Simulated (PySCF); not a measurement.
Si(Cl)(F)2(NCO) (CClF2NOSi), SMILES O=C=N[Si](Cl)(F)F. Atoms are numbered in the order given.

```xyz
7

O      0.4255     3.4550     0.0000
C      0.1543     2.3221     0.0000
N     -0.1370     1.1551     0.0000
Si    -0.3698    -0.5108     0.0000
F     -1.2182    -0.9329     1.2906
F     -1.2182    -0.9329    -1.2906
Cl     1.3961    -1.5128     0.0000
```

Geometry: B3LYP-D3(BJ)/def2-SVP. The values are those of a single conformer.

The numbers are results of PBE/def2-TZVP (PySCF), not measurements.

ESP charges are fitted to the potential on shells at 1.4 to 2.0 van der Waals radii. Atomic charges (e):

```
atom    IAO  ESP fit    Mulliken  meta-Löwdin  Löwdin
----  -----  -------  ----------  -----------  ------
O1    -0.30    -0.29       -0.14        -0.29    0.24
C2     0.53     0.49        0.21         0.49   -0.33
N3    -0.59    -0.25  (withheld)        -0.50    0.10
Si4    1.62     0.40        0.71         1.46   -0.45
F5    -0.50    -0.15  (withheld)        -0.46    0.06
F6    -0.50    -0.15  (withheld)        -0.46    0.06
Cl7   -0.26    -0.05  (withheld)        -0.24    0.32
```

Q: What belongs in the gaps? (The exact figures need the calculation; the answer reports its results.)

A: 
- N3, Mulliken: -0.13
- F5, Mulliken: -0.24
- F6, Mulliken: -0.24
- Cl7, Mulliken: -0.16

Q: Give the Mayer and Wiberg (Löwdin basis) orders of the bonds. (The exact figures need the calculation; the answer reports its results.)

A: 
```csv
bond,Mayer,Wiberg
O1–C2,2.17,2.86
C2–N3,2.00,2.42
N3–Si4,1.17,1.34
Si4–F5,1.21,1.76
Si4–F6,1.21,1.76
Si4–Cl7,1.26,1.89
```
